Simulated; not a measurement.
C3H3 (SMILES [C]1=CC1), doublet, at a GFN2-xTB geometry; CAM-B3LYP/3-21G.

A correct input:

The input:
Input:
```yaml
crystal:
  periodic: [false, false, false]
  atoms:
    - {symbol: C, position_ang: [0.01666932, -0.11091760, 0.82667082]}
    - {symbol: C, position_ang: [0.00408853, -0.69905031, -0.53382474]}
    - {symbol: C, position_ang: [-0.02162935, 0.58225352, -0.59208061]}
    - {symbol: H, position_ang: [0.93754951, -0.07354811, 1.39599007]}
    - {symbol: H, position_ang: [-0.88439594, -0.10866141, 1.42801722]}
    - {symbol: H, position_ang: [-0.04792456, 1.54849588, -1.02860011]}
basis:
  gaussian:
    orbitals: 3-21G.json
hamiltonian:
  xc: cam_b3lyp
magnetization: {spin_polarized: true, initial_magnetization: 1}
```
The basis file holds 3-21G in the JSON format of the Basis Set Exchange.

It converges to -115.20537 Eh.

Edit:
Input:
```diff
 hamiltonian:
-  xc: cam_b3lyp
+  xc: caam_b3lyp
 magnetization: {spin_polarized: true, initial_magnetization: 1}
```

**Question.** Predict the outcome of the edited job.

**Answer.** The functional is misspelt as caam_b3lyp. The program stops before any SCF cycle: `Error: YAML parse error: error: line 14 column 7: hamiltonian.xc: unknown variant 'caam_b3lyp', expected one of 'lda', 'lda-pw', 'pw92', 'pbe', 'pbesol', 'rpbe', 'revpbe', 'blyp', 'pbe0', 'revpbe0', 'b3lyp', 'b3lyp5', 'hse06', 'wpbeh', 'hiss', 'lc_wpbe', 'cam_`.

Edit:
```diff
   atoms:
-    - {symbol: C, position_ang: [0.01666932, -0.11091760, 0.82667082]}
+    - {symbol: C, position: [0.01666932, -0.11091760, 0.82667082]}
```

**Question.** Predict the outcome of the edited job.

**Answer.** position was typed without its unit. The program stops before any SCF cycle: `Error: invalid value for 'crystal.atoms': an atom of a molecule in open space has symbol and position_ang alone`.

Edit:
```diff
 magnetization: {spin_polarized: true, initial_magnetization: 1}
+scf:
+  occupations: {method: fixed}
```

**Question.** What does the program do after this edit?

**Answer.** A plane-wave key was typed in a Gaussian-basis run. The program stops before any SCF cycle: `Error: invalid value for 'basis.gaussian': such a run doesn't read scf.occupations; remove what it names`.

Edit:
Input:
```diff
   atoms:
-    - {symbol: C, position_ang: [0.01666932, -0.11091760, 0.82667082]}
-    - {symbol: C, position_ang: [0.00408853, -0.69905031, -0.53382474]}
-    - {symbol: C, position_ang: [-0.02162935, 0.58225352, -0.59208061]}
-    - {symbol: H, position_ang: [0.93754951, -0.07354811, 1.39599007]}
-    - {symbol: H, position_ang: [-0.88439594, -0.10866141, 1.42801722]}
-    - {symbol: H, position_ang: [-0.04792456, 1.54849588, -1.02860011]}
+    - {symbol: C, position_ang: [0.03150045, -0.20960389, 1.56218145]}
+    - {symbol: C, position_ang: [0.00772620, -1.32101363, -1.00878256]}
+    - {symbol: C, position_ang: [-0.04087355, 1.10029969, -1.11887020]}
+    - {symbol: H, position_ang: [1.77171180, -0.13898578, 2.63803890]}
+    - {symbol: H, position_ang: [-1.67126611, -0.20534031, 2.69856145]}
+    - {symbol: H, position_ang: [-0.09056429, 2.92623312, -1.94377250]}
 basis:
```

**Question.** Predict the outcome of the edited job.

**Answer.** Coordinates in bohr were typed under position_ang. The run ends without an error, but with the wrong result: -114.45553 Eh against -115.20537 Eh for the correct input (470.5 kcal/mol). Signs: <S^2> 3.08 in place of 0.76.
